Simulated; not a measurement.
Born–Oppenheimer molecular dynamics of BClH5NO (9 atoms, charge 0, multiplicity 1). It starts at the highest image of a converged band. Of that band: Neighbouring images differ by up to 1.9 eV, so the band resolves the path poorly. A vibrational analysis at the climbing image gives one clearly imaginary mode, 1570i cm⁻¹: a first-order saddle point.

The calculation used RKS CAM-B3LYP-D4/6-31G*.

```
ensemble                      : NVE (velocity Verlet)
time step                     : 0.5 fs
steps asked                   : 200
starting velocities drawn for : 100 K
seed                          : 7365
```

First frame:

```xyz
9
Properties=species:S:1:pos:R:3
B -0.126 0.272 0.121
H -0.380 -0.248 1.391
Cl 1.489 -0.442 -0.328
N -1.171 0.172 -0.842
H -1.243 -0.669 -1.396
H -2.073 0.576 -0.634
O 0.001 1.698 0.747
H 0.927 1.995 0.708
H -0.165 0.776 1.532
```

(1) How far do the bonds stretch over the last three quarters of this one trajectory? (Pairs bonded in most of those frames.)

Answers

(1) 
| bond | mean (Å) | spread (Å) | shortest | longest |
| --- | --- | --- | --- | --- |
| B1–Cl3 | 1.802 | 0.031 | 1.75 | 1.86 |
| B1–N4 | 1.418 | 0.053 | 1.32 | 1.52 |
| B1–O7 | 1.368 | 0.055 | 1.27 | 1.46 |
| H2–H9 | 0.748 | 0.027 | 0.71 | 0.78 |
| N4–H5 | 1.012 | 0.010 | 0.99 | 1.03 |
| N4–H6 | 1.016 | 0.006 | 1.00 | 1.03 |
| O7–H8 | 0.971 | 0.007 | 0.95 | 0.99 |

Mean temperature of the second half: 2262 K. The conserved energy stayed within 0.23 meV per atom of its start (net change -0.036 meV per atom), so the integration is sound. The kinetic energy rose, since the run started high on the potential surface and went downhill. It ends in pieces (BClH3NO + H2), so much of that is their flight and rotation, not heat. A run of 0.1 ps of so small a system gives no equilibrium averages. The orbitals stay closed-shell, which can raise the energy where a bond breaks towards radicals; this wasn't checked here.

The run took 5.7 min on 2 threads of Arm Neoverse V1 (shared host), peak memory 0.19 GiB.
